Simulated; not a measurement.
Computed with B3LYP-D3(BJ)/def2-SVPD // PBE0-D3(BJ)/def2-SVP. All species are isolated molecules in the gas phase. B3LYP has the VWN-RPA correlation part, as in Gaussian.

Reference species: B19- (B6 wheel inside B13) (charge -1, multiplicity 1).

The HOMO comes out as -2.96 eV.

Changed species: B9- wheel.

Task: Predict the effect on the HOMO.

Result: the HOMO increases by 1.39 eV, to -1.57 eV.
